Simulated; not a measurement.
A set of 12 reactions (ligand exchange), with CCSD(T)/CBS values in kJ/mol:

```csv
reaction,ΔE
`O[CH2][In]([F])[F]` + HCl → `[F][In]([F])[Cl]` + CH₃OH,-114.1
`CN[SiH](C)F` + `N[SiH3]` → `C[SiH](F)N[SiH3]` + CH₃NH₂,-9.2
`O[SiH2]S[SiH](Cl)Cl` + `N[SiH3]` → `[SiH3]N[SiH](Cl)Cl` + `O[SiH2]S`,-8.0
`[SiH3]N([SiH3])[Si]Br` + NH₃ → `N[Si]Br` + `[SiH3]N[SiH3]`,4.0
`B[SiH2]C#N` + `C=N` → `B[SiH2]N=C` + `C#N`,10.2
`CC[N](CC)[Ge]([F])([O]C)[O]C` + H–F → `C[O][Ge]([F])([F])[O]C` + `CCNCC`,-28.1
`[OH][Zr]([OH])([c]1ccccc1)[c]1ccccc1` + HCl → `[OH][Zr]([OH])([Cl])[c]1ccccc1` + `c1ccccc1`,-208.7
`C[Si](F)(F)N=C=O` + H–F → `C[Si](F)(F)F` + `N=C=O`,-50.1
`O[SiH](O)N[SiH](F)F` + HBr → `O[SiH](O)Br` + `N[SiH](F)F`,-27.1
`BN([SiH2]C)[SiH](C)C` + `BN` → `BN[SiH](C)C` + `BN[SiH2]C`,6.4
`CC[Se][SiH2]C` + `[SH][GaH2]` → `C[SiH2][S][GaH2]` + `CC[SeH]`,-1.7
`[CH3][SnH2][AlH2]` + `C=N` → `C=[N][SnH2][CH3]` + `[AlH3]`,46.5
```

Computed with an electronic-structure code on PBE0-D4/def2-TZVP structures; ΔE is electronic, products minus reactants. CCSD(T)/CBS adds triple-zeta CCSD(T) − MP2 to the extrapolated MP2 energy (def2 sets, frozen cores). This one scheme is used for every species. Functionals use def2-TZVPP. B3LYP here is the variant with VWN-RPA as its local correlation; programs differ in this. def2 core potentials past Kr. For Br, Ga, Ge, In, Se, Sn, Zr outer-core shells are correlated without core-valence functions, which leaves a few kJ/mol of doubt a bond. Scalar relativity is left out up to krypton. Each species was taken in one conformer, which may not be the lowest.

Task: Give the mean, mean absolute and largest difference (level minus CCSD(T)/CBS, kJ/mol) for: PBE-D4, r2SCAN-D4, B3LYP-D4, ωB97X-V, PBE, r2SCAN, HF/def2-TZVPP, SCS-MP2/def2-TZVPP, CCSD(T)/def2-TZVPP, HF/def2-QZVPP, SCS-MP2/def2-QZVPP, HF/CBS(def2), MP2/CBS(def2), CCSD/CBS(def2). (Estimate.)

Result: The calculation gave: 
| level | mean | mean absolute | largest |
| --- | --- | --- | --- |
| PBE-D4 | 2.5 | 5.0 | 20.7 |
| r2SCAN-D4 | -2.2 | 4.9 | -16.2 |
| B3LYP-D4 | -1.1 | 3.0 | -9.6 |
| ωB97X-V | -3.6 | 4.0 | -13.2 |
| PBE | -2.2 | 9.3 | -27.9 |
| r2SCAN | -3.9 | 6.5 | -23.6 |
| HF/def2-TZVPP | -17.2 | 17.3 | -53.4 |
| SCS-MP2/def2-TZVPP | -2.3 | 3.3 | -9.5 |
| CCSD(T)/def2-TZVPP | 0.2 | 2.1 | 6.0 |
| HF/def2-QZVPP | -17.9 | 17.9 | -56.5 |
| SCS-MP2/def2-QZVPP | -2.8 | 2.9 | -9.7 |
| HF/CBS(def2) | -18.0 | 18.0 | -56.9 |
| MP2/CBS(def2) | 0.8 | 3.1 | 5.7 |
| CCSD/CBS(def2) | -2.3 | 2.7 | -6.8 |

The largest T1 diagnostic in the set is 0.018, for `N=C=O` (customary mark 0.02).

CCSD(T)/CBS is a level of theory with its own doubt, and the functionals carry their triple-zeta basis error, so these figures describe this set and don't rank the functionals.

Wall times of runs on species here (2 to 27 atoms): PBE-D4/def2-TZVPP single point (44 runs), 0.2 to 9.5 s each on 2 to 11 threads, plus one NVIDIA H100 GPU for 9 of the runs; r2SCAN-D4/def2-TZVPP single point (44 runs), 0.5 to 8.5 s each on 2 to 11 threads, plus one NVIDIA H100 GPU for 9 of the runs; MP2/def2-QZVPP single point (29 runs), 4.9 to 47 s each on 2 to 11 threads, plus one NVIDIA H100 GPU for 10 of the runs; PBE0-D4/def2-TZVP vibrational analysis (34 runs), 1.2 s to 4 min each on 2 to 4 threads, plus one NVIDIA H100 GPU for 4 of the runs. They ran on various AMD EPYC and Arm Neoverse processors (where recorded). Some hosts and some GPUs were shared with other jobs. The program was a development build.
